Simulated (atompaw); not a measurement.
**Plane-wave convergence, PAW (atompaw) potential for Ra (Z = 88)**

atompaw 4.2.0.5 input, output lines left out:

```
Ra 88
GGA-PBE scalarrelativistic loggrid 2001 logderivrange -2 5 176
7 7 6 4 0 0
7 1 0
6 2 0
0 0 0
c
c
c
c
c
c
v
c
c
c
c
c
v
c
c
c
v
c
2
3.00 2.25 2.00 1.75
y
0.3
n
y
4.75
n
y
3.95
n
custom polynom gramschmidtortho sinc
3 0 troulliermartins
3.00
3.00
3.00
3.00
3.00
3.00
```

The pseudo-atom Hamiltonian at the reference potential is diagonalised in spherical Bessel functions j_l(qr) that vanish at 20 bohr, with q² up to the cutoff. All-electron valence levels (Ry): 7s -0.2412, 7p -0.0741, 6d -0.0964.

**Question.** How do the lowest levels (Ry) of each channel move with the cutoff, and are there ghosts?

**Answer.**

| cutoff (Ry) | s #1 | s #2 | s #3 | p #1 | p #2 | p #3 | d #1 | d #2 | f #1 | f #2 | Σ f·Δε (mRy) |
| --- | --- | --- | --- | --- | --- | --- | --- | --- | --- | --- | --- |
| 8 | -2.6310 | -0.2411 | 0.0019 | -1.2749 | -0.0739 | 0.0527 | -0.0963 | 0.0483 | 0.0831 | 0.1857 | 0.2 |
| 10 | -2.6312 | -0.2411 | 0.0018 | -1.2831 | -0.0739 | 0.0527 | -0.0964 | 0.0483 | 0.0830 | 0.1853 | 0.1 |
| 400 | -5.9439 | -2.6295 | -0.2412 | -1.2993 | -0.0740 | 0.0526 | -0.0964 | 0.0482 | 0.0820 | 0.1706 | 0.0 |

Result: ghost states, extra bound levels that the all-electron valence spectrum of the same l lacks: s at -80.9 eV, s at -35.8 eV, p at -17.7 eV (a true bound ghost makes a file unfit for plane-wave use); 10 mRy is reached at 6 Ry and 1 mRy at 6 Ry.

The atompaw run behind this took 14 s of wall time on one thread (processor not recorded).
